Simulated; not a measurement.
Values are calculated unless marked as measured or tabulated.
Species: Cf+. Configuration: [Rn] 5f10 7s1. Level of theory: scalar-relativistic Kohn-Sham, Slater X-alpha with alpha = 0.667, spin-polarised, spherical densities, point nucleus; open shells are filled with parallel spins first (spin-orbit coupling, left out, can overturn this in heavy ions) (a radial shooting solver on a logarithmic mesh with Libxc functionals).

Radial electron density D(r) = 4 pi r^2 rho(r):

```
   r/bohr * D(r) (the largest magnitude, 196, reaches the edge; | marks zero)
0.0005125 |   *
0.0006014 |    *
0.0007057 |     *
0.0008282 |      *
0.0009719 |        *
 0.001141 |         *
 0.001338 |           *
 0.001558 |              *
 0.001828 |                *
 0.002146 |                   *
 0.002518 |                       *
 0.002955 |                          *
 0.003468 |                             *
 0.004069 |                                 *
 0.004775 |                                    *
 0.005604 |                                      *
 0.006576 |                                       *
 0.007717 |                                        *
 0.009056 |                                       *
  0.01054 |                                     *
  0.01237 |                                    *
  0.01452 |                                  *
  0.01704 |                                   *
  0.01999 |                                     *
  0.02346 |                                         *
  0.02754 |                                               *
  0.03231 |                                                    *
  0.03792 |                                                      *
   0.0445 |                                                    *
  0.05222 |                                                *
  0.06128 |                                            *
  0.07191 |                                           *
  0.08372 |                                              *
  0.09825 |                                                   *
   0.1153 |                                                    *
   0.1353 |                                              *
   0.1588 |                                      *
   0.1863 |                                 *
   0.2187 |                                   *
   0.2566 |                                       *
   0.3011 |                                    *
   0.3534 |                           *
   0.4147 |                  *
   0.4866 |             *
   0.5711 |             *
   0.6648 |            *
   0.7801 |          *
   0.9155 |       *
    1.074 |     *
    1.261 |    *
     1.48 |  *
    1.736 | *
    2.038 |*
    2.391 |*
    2.806 *
    3.293 *
    3.864 *
    4.498 *
    5.279 *
    6.195 *
     7.27 *
    8.531 *
    10.01 *
```

D(r) has 4 maxima, at r = 0.00747, 0.0385, 0.109, 0.263 bohr, and minima at 0.0156, 0.0680, 0.189 bohr, inside which lie 1.82, 10.73, 30.16 electrons.

Cost: the calculation behind this took 0.49 s of wall time on one thread (processor not recorded).
